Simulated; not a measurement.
Results of a calculation; reference values are marked as such.
Effect of the nuclear size on neutral tennessine, [Rn] 5f14 6d10 7s2 7p5. Code: a radial shooting solver on a logarithmic mesh with Libxc functionals. Model: Dirac Kohn-Sham, PBE, spin-unpolarised, spherical densities, finite nucleus; open shells fill j = l - 1/2 first; Fermi nuclear charge, rms radius 6.13 fm. The rms radius is varied about that value; shifts are against it.

| rms radius (fm) | total energy shift (eV) | density at nucleus (e/bohr^3) | 1s1/2 shift (meV) | 2s1/2 shift (meV) | 6s1/2 shift (meV) | 6p1/2 shift (meV) | 7s1/2 shift (meV) | 7p1/2 shift (meV) | 7p3/2 shift (meV) |
|---|---|---|---|---|---|---|---|---|---|
| 5.4976 | -882 | 6.221e+07 | -304000 | -69200 | -392 | -71.1 | -64.1 | -7.09 | 2.92 |
| 5.706 | -590 | 5.983e+07 | -204000 | -46300 | -262 | -47.6 | -42.9 | -4.75 | 1.96 |
| 6.1289 | 0 | 5.551e+07 | 0.000 | 0.000 | 0.000 | 0.000 | 0.000 | 0.000 | 0.000 |
| 6.6376 | 708 | 5.106e+07 | 244000 | 55400 | 314 | 57.4 | 51.3 | 5.72 | -2.35 |
| 7.6182 | 2070 | 4.417e+07 | 714000 | 161000 | 914 | 168 | 149 | 16.8 | -6.90 |

Slopes of the eigenvalues against <r^2> in GHz/fm^2, as finite differences over the two radii next to the reference (eigenvalue slopes, not the field-shift constants of lines): 1s1/2 9420000, 2s1/2 2140000, 6s1/2 12100, 6p1/2 2210, 7s1/2 1980, 7p1/2 220, 7p3/2 -90.7.

Run times: 5 timed runs behind this took 0.22 s of wall time each, on one thread (processor not recorded).
